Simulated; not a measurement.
Task: These are the eigenvalues of the occupied orbitals of an atom or ion with whole-number occupations (hartree). Method: Dirac Kohn-Sham, PBE, spin-unpolarised, spherical densities, finite nucleus; Fermi nuclear charge, rms radius of each element as measured or else 0.836 A^(1/3) + 0.57 fm; computed with a radial shooting solver on a logarithmic mesh with Libxc functionals.

1s1/2: -3489.265
2s1/2: -687.0021
2p1/2: -663.3988
2p3/2: -573.1415
3s1/2: -218.6587
3p1/2: -208.1013
3p3/2: -187.4084
3d3/2: -170.3150
3d5/2: -165.9297
4s1/2: -96.38707
4p1/2: -91.73854
4p3/2: -85.33684
4d3/2: -77.94567
4d5/2: -76.61317

Which element is it, and in what charge state? The configuration may be excited. Open shells, if any, fill j = l - 1/2 first.

Result: Z = 84, polonium, charge +42: Po42+ in [Kr] 4d6. The list shows which subshells hold electrons but not how many an open one holds; the 1s level, -3489.3 hartree, gives Z - s = 83.5 by -(Z - s)^2/2, which with screening and relativity narrows Z to a few neighbours, and the depths of the outer levels then fix element, charge and occupations together.

Cost: the run behind this took 0.12 s of wall time on one thread (processor not recorded).
